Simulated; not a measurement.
Total energies of InCp* (C₁₀H₁₅In) from the program at PBE-D4/def2-TZVP, gas phase (1 Eh = 27.2114 eV = 2625.5 kJ/mol). The reference geometry is relaxed at PBE-D4/def2-SVP.

| state | geometry | energy (Eh) |
| --- | --- | --- |
| charge 0 singlet | reference | -579.90759 |
| charge 1 doublet | reference | -579.65125 |
| charge 1 doublet | relaxed at PBE-D4/def2-SVP | -579.66182 |
| charge -1 doublet | reference | -579.89551 |
| free In atom (doublet) | – | -190.11735 |
| free C atom (triplet) | – | -37.79597 |
| free H atom (doublet) | – | -0.49962 |

In the def2 sets In takes a core potential; there is no spin–orbit coupling. Single mean-field runs in def2-TZVP are fitted with def2-universal-jkfit.

Work out the vertical ionisation energy to the doublet.

E(charge 1 doublet) − E(charge 0 singlet) = -579.65125 − (-579.90759) = 0.25634 Eh = 6.98 eV. For comparison, −ε of the highest occupied level is 4.63 eV at this level, 2.35 eV less.

Work out the vertical electron affinity, to the doublet.

E(charge 0 singlet) − E(charge -1 doublet) = -579.90759 − (-579.89551) = -0.01208 Eh = -0.33 eV; negative, so the extra electron isn't bound. The basis lacks diffuse functions, which makes affinities too small.

Give the fundamental gap IE − EA, the Mulliken electronegativity (IE + EA)/2 and the hardness (IE − EA)/2.

From the values in Eh: IE − EA = 0.25634 − (-0.01208) = 0.26842 Eh = 7.30 eV; (IE + EA)/2 = 3.32 eV; (IE − EA)/2 = 3.65 eV. The HOMO–LUMO gap of the same run is 3.27 eV, 4.03 eV smaller than the fundamental gap.

How much does the charge 1 doublet relax, and what is the adiabatic ionisation energy?

Relaxation: -579.65125 − (-579.66182) = 0.01057 Eh = 0.29 eV. Adiabatic ionisation energy: 0.24577 Eh = 6.69 eV, without zero-point energy. 

What is the binding energy per atom against free atoms?

Atoms: 1 × (-190.11735) + 10 × (-37.79597) + 15 × (-0.49962) = -575.57135 Eh. Binding: -575.57135 − (-579.90759) = 4.33624 Eh = 118.00 eV, or 4.54 eV for each of 26 atoms (no zero-point energy, no counterpoise term).

At PBE-D4/def2-TZVP the gap within one spin of the charge 1 doublet nearly closes, so an electron or hole may be smeared out by delocalisation error. At PBE-D4/def2-TZVP the highest occupied level of the charge -1 doublet lies above zero (up to 2.09 eV). By energy differences it is unbound by 0.33 eV (vertical, to the charge 0 singlet, at PBE-D4/def2-TZVP) and held by the finite basis.

Time and hardware: 4 timed runs behind this (PBE-D4/def2-TZVP single point; inputs of 26 atoms) took 2.6 to 4.9 s of wall time each, on one NVIDIA H100 GPU, with 2 threads of AMD EPYC 7R13. Launch command: `dft run in.yaml --threads 2 --pin off --events-out ev --progress --plain --max-ram 22528MiB --backend cuda --devices 0, --max-vram 18GiB`. The hosts and some GPUs were shared, so the times are rough. The program was a development build.
